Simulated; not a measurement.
C3H5BCl2, SMILES `C=CCB(Cl)Cl` at its PBE0-D4/def2-TZVP geometry, where that method's forces vanish. Charge 0, multiplicity 1.

```xyz
11

C     0.8908   -0.8941    1.3219
C     0.3045    0.1827    0.8173
C    -0.8703    0.1554   -0.1188
B    -0.3433    0.5330   -1.5420
Cl   -0.0745   -0.6858   -2.7633
Cl    0.0567    2.1927   -1.9287
H     1.7489   -0.8111    1.9781
H     0.5305   -1.8940    1.1020
H     0.7011    1.1671    1.0534
H    -1.6166    0.8894    0.2033
H    -1.3278   -0.8355   -0.1231
```

Task: What forces (eV/Å) does PBE-D4/def2-TZVPP give on these atoms in the Gaussian-basis code of the program? (An estimate is asked.)

Result: the program gave:
```
C1   0.186 -0.307  0.149
C2  -0.181  0.277 -0.141
C3  -0.008  0.022 -0.040
B4  -0.033 -0.002  0.050
Cl5  0.040 -0.192 -0.176
Cl6  0.060  0.250 -0.053
H7   0.181  0.004  0.143
H8  -0.067 -0.215 -0.041
H9   0.078  0.219  0.041
H10 -0.157  0.145  0.061
H11 -0.099 -0.201  0.005
```

Wall times of runs on this molecule (11 atoms): PBE-D4/def2-TZVPP single point, 2.9 s; PBE0-D4/def2-TZVP vibrational analysis, 3.2 min. They ran on 4 threads of Arm Neoverse V2. The hosts were shared, so the times are rough. The program was a development build.
